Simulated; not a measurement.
Values are calculated unless marked as measured or tabulated.
Excited configurations of Rn57+: one electron is placed in a higher orbital outside [Ar] 3d10. The ground configuration is [Ar] 3d10 4s1. Level of theory: Dirac Kohn-Sham, PBE, spin-unpolarised, spherical densities, point nucleus; open shells fill j = l - 1/2 first (a radial shooting solver on a logarithmic mesh with Libxc functionals). Excitation = E - E(ground); binding = E(ion) - E, where the ion is the core of charge +58; n* = 58/sqrt(2 binding) in atomic units. These energies are relativistic, and a one-electron ion of charge +58 with no core already has n* below n in this formula (Dirac formula, point nucleus: 4f5/2 3.987, 5p1/2 4.920, 5d3/2 4.968, 6f5/2 5.981, 7p1/2 6.916). The quantum defect is therefore taken as that value minus n*, so that it holds no relativistic shift of the bare ion.

| outer orbital | excitation (eV) | binding (eV) | n* | quantum defect | eigenvalue (eV) | <r> (bohr) |
|---|---|---|---|---|---|---|
| 4f5/2 | 800.97 | 2991.9 | 3.911 | 0.076 | -2951.3 | 0.2880 |
| 5d3/2 | 1770.2 | 2022.6 | 4.757 | 0.211 | -2004.5 | 0.5347 |
| 6f5/2 | 2473.9 | 1319.0 | 5.891 | 0.091 | -1306.6 | 0.7921 |
| 7p1/2 | 2720.5 | 1072.4 | 6.533 | 0.383 | -1064.0 | 1.088 |

Estimate the row for 5p1/2.

Answer. excitation (eV) 1569.4; binding (eV) 2223.5; n* 4.537; quantum defect 0.383; eigenvalue (eV) -2204.8; <r> (bohr) 0.5169. The Delta-SCF ionisation energy is 3792.9 eV (NIST Atomic Spectra Database: 3777 eV, semi-empirical). Self-interaction in the functional shifts the binding energies and quantum defects, so they are the method's values and not measured ones. Spin polarisation and multiplet splitting are left out, so open shells lie too high by an amount that depends on their filling.

Beside tabulated values, note that spin-unpolarised runs miss the spin-polarisation part of the exchange energy of open shells.

Time and hardware: 7 timed runs behind this took 0.08 to 0.11 s of wall time each (median 0.09 s), on one thread (processor not recorded).
